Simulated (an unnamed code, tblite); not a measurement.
Removing an electron: Ru(C5H4SiH3)2 (C10H14RuSi2). Total charge 0; singlet. Geometry: PBE-D4/def2-SVP. The unnamed code, gas phase; energy differences of separate SCF runs; the oxidised species was run as a doublet alone.

```xyz
27

Ru   -0.026   -0.014   -0.051
C     0.267   -2.112    0.461
Si    1.867   -2.974    0.015
C     0.000   -1.350    1.667
C    -1.306   -0.756    1.558
C    -1.866   -1.143    0.288
C    -0.904   -1.975   -0.386
H     2.050   -2.946   -1.478
H     1.884   -4.416    0.459
H     3.021   -2.272    0.678
H     0.683   -1.242    2.519
H    -1.792   -0.125    2.312
H    -2.854   -0.859   -0.095
H    -1.033   -2.430   -1.376
C    -0.242    2.125   -0.413
Si   -1.726    3.048    0.258
C     1.007    1.872    0.282
C     1.831    1.029   -0.543
C     1.106    0.749   -1.757
C    -0.164    1.421   -1.679
H    -2.984    2.458   -0.319
H    -1.695    4.515   -0.095
H    -1.757    2.932    1.758
H     1.277    2.259    1.273
H     2.836    0.666   -0.293
H     1.463    0.137   -2.595
H    -0.945    1.403   -2.450
```

In the def2 sets Ru takes a core potential; there is no spin–orbit coupling. The xTB rows come from tblite.

```
           level  −HOMO (eV)  vertical IE (eV)  −LUMO (eV)  HOMO–LUMO gap (eV)
        GFN1-xTB       10.07             12.77        7.62                2.45
        GFN2-xTB        8.54             11.35        6.35                2.19
 PBE-D4/def2-SVP        4.88              7.47        1.09                3.79
PBE0-D4/def2-SVP        6.28              7.52        0.00                6.28
```

  Raw xTB energy differences between charge states are shifted by several eV; the methods need an empirical correction for them.

Wall times with 27 atoms in the input: PBE-D4/def2-SVP single point in the unnamed code (2 runs), 8 to 22 s each on 4 threads; PBE0-D4/def2-SVP single point in the unnamed code (2 runs), 16 to 79 s each on 4 threads. They ran on Arm Neoverse V1. The times give a sense of scale, and aren't a controlled comparison. The hosts were shared with other jobs. The unnamed code was a development build.
